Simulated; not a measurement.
Al2(mu-OH)2(H)4 (Al₂H₆O₂), SMILES [OH][AlH2].[AlH2][OH] (of the two monomers; the molecule is their bridged dimer), neutral, multiplicity 1.

The structure is a stationary point at PBE0-D3(BJ)/def2-SVP. A frequency run showed that this geometry is not a minimum. The isomer is the one that the SMILES or the coordinates give; other isomers of the formula were not compared.

Two levels are set side by side: PBE/def2-TZVPD and PBE0/def2-TZVPD. Energy differences of separate SCF runs at the same geometry; the states with an electron removed or added have multiplicity 2 and 2. Differences are taken from unrounded values.

```csv
quantity,PBE0,PBE,PBE minus PBE0
vertical ionisation energy (eV),9.60,9.05,-0.55
vertical singlet–triplet gap (eV),5.65,4.87,-0.78
```
